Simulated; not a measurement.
Rn80+, configuration [He] 2s2 2p2. Method: Dirac Kohn-Sham, PBE, spin-unpolarised, spherical densities, point nucleus; open shells fill j = l - 1/2 first; computed with a radial shooting solver on a logarithmic mesh with Libxc functionals.

Normalised radial functions P(r) = r R(r) (large component), r in bohr:

r,3s1/2
0.000647,0.3938
0.0007237,0.4262
0.000803,0.4583
0.000891,0.4923
0.0009887,0.5283
0.001106,0.5693
0.001227,0.6094
0.001362,0.6513
0.001511,0.6950
0.00169,0.7437
0.001875,0.7903
0.002081,0.8378
0.002327,0.8895
0.002582,0.9373
0.002865,0.9842
0.003179,1.0295
0.003556,1.0750
0.003946,1.1130
0.004378,1.1454
0.004858,1.1704
0.005434,1.1869
0.006029,1.1902
0.00669,1.1793
0.007423,1.1518
0.008303,1.1004
0.009213,1.0296
0.01022,0.9338
0.01143,0.8002
0.01269,0.6459
0.01408,0.4617
0.01562,0.2481
0.01747,-0.0126
0.01939,-0.2785
0.02151,-0.5605
0.02387,-0.8488
0.0267,-1.1514
0.02963,-1.4079
0.03287,-1.6214
0.03677,-1.7791
0.0408,-1.8353
0.04527,-1.7842
0.05023,-1.6100
0.05618,-1.2752
0.06234,-0.8305
0.06917,-0.2732
0.07676,0.3654
0.08585,1.0921
0.09526,1.7427
0.1057,2.3071
0.1173,2.7280
0.1312,2.9713
0.1456,2.9815
0.1615,2.7939
0.1807,2.4152
0.2005,1.9631
0.2224,1.4836
0.2468,1.0375
0.2761,0.6428
0.3063,0.3749
0.3399,0.1979
0.3771,0.0936
0.4218,0.0365
0.4681,0.0133

3s1/2 (empty): eigenvalue -11229.4 eV, 2 radial nodes at r = 0.0174, 0.0724 bohr, <r> = 0.144 bohr, 90 % of the charge inside 0.211 bohr.

Run time: the calculation behind this took 0.03 s of wall time on one thread (processor not recorded).
